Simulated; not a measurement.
Program: an electronic-structure code.

Input:

```yaml
crystal:
  periodic: [false, false, false]
  atoms:
    - { symbol: B, position_ang: [0.002492, -0.060552, -0.062375] }
    - { symbol: F, position_ang: [-0.004173, -0.205096, 1.270267] }
    - { symbol: C, position_ang: [1.39227, 0.096885, -0.775234] }
    - { symbol: H, position_ang: [1.690373, -0.902057, -1.149804] }
    - { symbol: H, position_ang: [1.344429, 0.751044, -1.6606] }
    - { symbol: H, position_ang: [2.190823, 0.44299, -0.101125] }
    - { symbol: C, position_ang: [-1.385974, -0.061261, -0.795813] }
    - { symbol: H, position_ang: [-2.136937, -0.682333, -0.282097] }
    - { symbol: H, position_ang: [-1.771178, 0.977221, -0.780383] }
    - { symbol: H, position_ang: [-1.322126, -0.356941, -1.854335] }
basis:
  gaussian: { orbitals: def2-SVP }
hamiltonian:
  xc: b3lyp
  dispersion: d4
md:
  timestep: 0.25
  n_steps: 25
  ensemble: nve
  temperature: 30000.0
  initial_velocities: maxwell_boltzmann
  seed: 482748
```

Run as:

```bash
$ dft run input.yaml --threads 1 --pin off --max-ram 2048MiB --backend cpu --events-out ev --progress --plain --runs-dir out
```

Problem. What happens when this is run, and what is wrong with the input?

Solution. The starting temperature is far beyond what bonds survive. The program accepted the input, but its numbers aren't properties of this system. The run went to its last step.

```
md step     0: t =     0.00 fs  T = 30000.0 K  F+E_penalty+E_count = -5563.51833833 eV  E_kin = 31.022400 eV  conserved = -5532.49593859 eV  (24 SCF iters)
[... lines left out ...]
Total energy: -5543.47470882 eV, -203.7189380469 hartree
Atom 0 at    -0.162341    -0.460435    -0.497115 Å, force    12.263289    -0.646932     6.132419 eV/Å
Atom 1 at     0.170087    -0.109419     1.350080 Å, force     1.088919     0.009091     1.309184 eV/Å
Atom 2 at     1.301493     0.142203    -0.535806 Å, force    -1.950834    -1.598196    -5.234517 eV/Å
Atom 3 at     1.320960    -0.444569    -1.663713 Å, force     1.639491     1.111565     1.614654 eV/Å
Atom 4 at     0.774059     0.786087    -2.175374 Å, force     0.567259    -0.751578     2.149794 eV/Å
Atom 5 at     1.114841     0.335177     0.881731 Å, force    -1.379434    -0.586662    -0.043144 eV/Å
Atom 6 at    -1.277180     0.021148    -0.814016 Å, force   -15.514619     4.112736    -1.826186 eV/Å
Atom 7 at    -2.848430    -0.484122    -0.648282 Å, force     4.489540     1.195804    -0.711557 eV/Å
Atom 8 at    -1.676563     2.081008    -0.248380 Å, force     0.345588    -1.835830    -0.935448 eV/Å
Atom 9 at    -0.420853    -1.080476    -1.452408 Å, force    -1.549199    -1.009998    -2.455199 eV/Å
Dipole moment:    -0.202779    -0.297620    -0.350688 e Å
```

Timing: the B3LYP-D4/def2-SVP dynamics run behind this (10 atoms in its input) took 90 s on one thread of Arm Neoverse V1, with a peak memory of 0.15 GiB. The host was shared, so the time is rough. The program was a development build.
